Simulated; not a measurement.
Starting geometry of a relaxation: C3H12Si2 (intended: SMILES CC(C)([SiH3])[SiH3]), torsions set: H6-C1-C2-Si4 = 180 deg, Si4-C2-C3-H9 = -60 deg, Si5-C2-Si4-H12 = 120 deg.

```xyz
17

C     -0.1776    -0.8206     1.3771
C     -0.0991     0.0047     0.0865
C     -1.3450     0.8876    -0.0585
Si     1.4410     1.0854     0.1201
Si     0.0337    -1.1490    -1.3943
H     -1.0830    -1.4655     1.3735
H     -0.2246    -0.1570     2.2679
H      0.7145    -1.4761     1.4761
H     -1.4265     1.5985     0.7925
H     -2.2648     0.2639    -0.0823
H     -1.2998     1.4746    -1.0013
H      1.0499     2.4988     0.0138
H      2.1649     0.8737     1.3825
H      2.3145     0.7351    -1.0100
H      1.2356    -1.9860    -1.2615
H     -1.1563    -2.0108    -1.4520
H      0.1225    -0.3572    -2.6303
```
Charge 0, spin multiplicity 1.

Question: Describe the outcome of relaxing it with PBE0/def2-TZVP, restricted.

Answer: After 6 energy evaluations the energy has fallen by 1.65 kcal/mol and the intended bonds are there. The end point (Cs): first-order saddle, 137i cm⁻¹. The set torsions now read -179, -62, 120°. The lowest imaginary mode moves mainly H13, H12, H14. The symmetry of the start probably held the run here.
Pushed off the saddle, the structure relaxes by a further 1.94 kcal/mol and now the bonds are those of the previous point (now against before: another conformation, H–Si–C–Si torsions 60/61/180° against 0/60/120/180°). The end point (C2v): minimum. The set torsions now read 180, -60, 60°.

Final geometry:
Distances (Å): C1–C2 1.536, C1–H6 1.096, C1–H7 1.096, C1–H8 1.093, C2–C3 1.536, C2–Si4 1.885, C2–Si5 1.885, C3–H9 1.096, C3–H10 1.096, C3–H11 1.094, Si4–H12 1.489, Si4–H13 1.491, Si4–H14 1.489, Si5–H15 1.489, Si5–H16 1.491, Si5–H17 1.489; angles (°): C2–C1–H6 111.0, C2–C1–H7 111.0, C2–C1–H8 112.4, H6–C1–H7 107.1, H6–C1–H8 107.5, H7–C1–H8 107.5, C1–C2–C3 110.3, C1–C2–Si4 109.2, C1–C2–Si5 109.2, C3–C2–Si4 109.2, C3–C2–Si5 109.2, Si4–C2–Si5 109.8, C2–C3–H9 111.0, C2–C3–H10 111.0, C2–C3–H11 112.4, H9–C3–H10 107.1, H9–C3–H11 107.5, H10–C3–H11 107.5, C2–Si4–H12 111.0, C2–Si4–H13 109.1, C2–Si4–H14 111.0, H12–Si4–H13 108.5, H12–Si4–H14 108.7, H13–Si4–H14 108.5, C2–Si5–H15 111.0, C2–Si5–H16 109.1, C2–Si5–H17 110.9, H15–Si5–H16 108.5, H15–Si5–H17 108.7, H16–Si5–H17 108.5.

Bonds are judged by distance (1.2 times the sum of covalent radii, 1.32 for bridging hydrogen, 1.5 where pieces are held stiffly; atoms across a flat four-ring of two O, N, S or halogen bridges, and doubly bridged s-block atoms, are not joined).
